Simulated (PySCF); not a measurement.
Method used: PBE0-D3(BJ)/def2-SVP geometry optimisation, gas phase in PySCF. Rigid rotors, one computed conformer each.

Species:
1. `CC#P`
2. `[CH:1]1=[C:2]([CH:3]2[CH2:4][CH2:5]2)[CH2:6][GeH2:7][CH2:8]1` with C1–C2–C3–C4 22°
3. `Fc1cccc2cc[nH]c12` (7-fluoro-1H-indole)

Rotational constants (MHz) and dipole components (D):

```tsv
set	A	B	C	μa	μb	μc
P	3881	725.8	648.7	0.53	0.05	0.08
Q	2183	1504	890.4	1.48	0.96	0.00
R	157864	5017	5017	1.71	0.00	0.01
```

**Question.** Which set belongs to which species?

**Answer.** P = 2, Q = 3, R = 1.

- 1 (set R): mass 58.0 u, 3 heavy atoms, longest extent 3.6 Å, C3v, prolate symmetric top, Ia, Ib, Ic = 3.2, 100.7, 100.7 u·Å².
- 2 (set P): mass 170.0 u, 8 heavy atoms, longest extent 7.3 Å, C1, near-prolate asymmetric top, Ia, Ib, Ic = 130.2, 696.3, 779.0 u·Å².
- 3 (set Q): mass 135.0 u, 10 heavy atoms, longest extent 6.7 Å, Cs, asymmetric top, Ia, Ib, Ic = 231.5, 336.1, 567.6 u·Å².

Point groups hold within 0.08 Å; constants that symmetry makes equal can differ a little in the computed geometry, and forbidden dipole components can keep a residue. No structure here is proved a minimum.

Time and hardware: 3 timed runs behind this (PBE0-D3(BJ)/def2-SVP geometry optimisation; inputs of 6 to 20 atoms) took 3.7 s to 9.6 min of wall time each, on one thread of various Arm Neoverse and Intel Xeon processors. The hosts were shared, so the times are rough.
